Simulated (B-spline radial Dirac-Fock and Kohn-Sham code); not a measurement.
The computed values come from a radial B-spline solver: relaxed Dirac-Fock hole states (ΔSCF) with Breit and QED corrections and a finite nucleus. Free atoms and ions in their tabulated ground configurations, energies from the vacuum level.

Question: Order these levels by binding energy, lowest first.
A. Sm³⁺ 3p3/2
B. Nd⁴⁺ 3d3/2
C. No 4d3/2
D. Es⁺ 4p1/2
E. U⁶⁺ 4p1/2
F. W⁺ 3p3/2

Answer: B (1064.1 eV), C (1152.6 eV), E (1369.8 eV), A (1461.7 eV), D (1705.0 eV), F (2300.5 eV).
